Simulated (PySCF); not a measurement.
¹⁷O chemical shifts

Level of theory: σ from GIAO-PBE0/pcSseg-1, GFN2-xTB structure, in PySCF 2.14.0 with density-fitted response routines (one conformer, no solvent model, averaged over atoms made equivalent by symmetry, fast rotation or ring inversion, no relativistic terms).

Shieldings were converted by a linear fit to measured shifts: ¹⁷O (scatter 10.7 ppm rms, 12.2 ppm with the 3 outliers that the fit left out vs liquid water, solution or neat liquid). A few per cent of atoms miss by over 2 rms, more outside the fitted compound classes.

Q: Give the ¹⁷O shifts of `CO[C@H](CC(=O)F)C(F)(F)F`, `O=C1CCCN1`, `C=P1(CC)CCOCC1`, `C=CC[P@](C)(=O)CCC`, `CC[P@@]1(=O)CCC[C@H]1C`.

A: 
```tsv
compound	environment	δ (ppm)
[CH3:1][O:2][C@H:3]([CH2:4][C:5](=[O:6])[F:7])[C:8]([F:9])([F:10])[F:11]	O6: carbonyl oxygen	368.8
[CH3:1][O:2][C@H:3]([CH2:4][C:5](=[O:6])[F:7])[C:8]([F:9])([F:10])[F:11]	O2: ether oxygen	-15.7
O=C1CCCN1	amide-type carbonyl oxygen	323.9
C=P1(CC)CCOCC1	ether oxygen	10.9
C=CC[P@](C)(=O)CCC	P=O oxygen	47.4
CC[P@@]1(=O)CCC[C@H]1C	P=O oxygen	49.5
```

Q: Match the shifts 599.5, 333.6, 73.8, 20.5 ppm to `CCP(=O)(CC)C1CC1`, `O=C=CC(F)(F)Cl`, `C/N=C\CC=O`, `CC(C)[P@]1(=O)C[C@@H](C)C1`.

A: 599.5: C/N=C\CC=O (aldehyde oxygen); 333.6: O=C=CC(F)(F)Cl (carbonyl oxygen); 73.8: CC(C)[P@]1(=O)C[C@@H](C)C1 (P=O oxygen); 20.5: CCP(=O)(CC)C1CC1 (P=O oxygen).

In solution the two oxygens of a carboxylic acid give one averaged line by proton exchange, and hydrogen bonding shields acid and N–H amide carbonyl oxygens by tens of ppm; neither is in these numbers.

Run times: 9 timed runs behind this (PBE0/pcSseg-1 NMR shielding; inputs of 8 to 24 atoms) took 9.6 to 91 s of wall time each (median 45 s), on one thread of various Arm Neoverse and Intel Xeon processors (where recorded). Some hosts were shared with other jobs, which can slow a run.
